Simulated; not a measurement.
`Cl[BH][ZnH]` + `C#C[SiH2]C#N` → `C#C[BH][ZnH]` + `N#C[SiH2]Cl` at 500 K and 1 bar (redistribution).

Calculated with an electronic-structure code (gas phase, PBE0-D4/def2-TZVP geometries, no zero-point term in ΔE). CCSD(T)/CBS is the MP2 limit (def2-TZVPP, def2-QZVPP) plus CCSD(T) − MP2 in def2-TZVPP, frozen cores. Scalar relativity is left out up to krypton.

```tsv
species	CCSD(T)/CBS energy (Eh)	H − E (kJ/mol)	S (J/(mol·K))
`Cl[BH][ZnH]`	-2264.14522	80.0	336.9
`C#C[SiH2]C#N`	-459.67292	158.5	381.6
`C#C[BH][ZnH]`	-1880.97729	133.7	366.3
`N#C[SiH2]Cl`	-842.84721	104.6	351.3
```

H − E and S are ideal-gas, rigid-rotor, harmonic terms from PBE0-D4/def2-TZVP. 1 Eh = 2625.50 kJ/mol, R = 8.31446 J/(mol·K).

Task: By hand: ΔE, ΔH, ΔS and ΔG.

Result: ΔE = (-1880.97729) + (-842.84721) − (-2264.14522) − (-459.67292) = -0.00636 Eh = -16.7 kJ/mol. Δ(H − E) = 133.7 + 104.6 − 80.0 − 158.5 = -0.2, so ΔH = -16.9 kJ/mol. ΔS = 366.3 + 351.3 − 336.9 − 381.6 = -0.9 J/(mol·K). ΔG = -16.9 − 500 × (-0.9)/1000 = -16.4 kJ/mol.

Task: By hand: the equilibrium constant, and the temperature at which ΔG would vanish if ΔH and ΔS stayed fixed.

Result: log₁₀ K = −ΔG/(RT ln 10) = 1.7. ΔG = 0 at ΔH/ΔS = 18778 K, far beyond where these terms or the molecules hold.

The number of gas molecules stays the same, so ΔS is small and ΔH decides. A doubt of 5 kJ/mol in ΔE shifts log₁₀ K by 0.5 here. These are equilibria of isolated gas molecules and say nothing of rates. Largest T1 diagnostic: 0.016 (customary marks: 0.02 for closed shells, 0.045 for open ones).

Wall-clock times of runs on species here (5 to 8 atoms): PBE0-D4/def2-TZVPP single point (4 runs), 2.1 to 3.2 s each; MP2/def2-QZVPP single point (2 runs), 11 to 23 s each; CCSD(T)/def2-TZVPP single point (2 runs), 22 to 84 s each; PBE0-D4/def2-TZVP vibrational analysis (4 runs), 52 s to 2.3 min each. They ran on 2 threads of Arm Neoverse V1 or Arm Neoverse V2 (where recorded). Some hosts were shared, so the times are rough. The program was a development build.
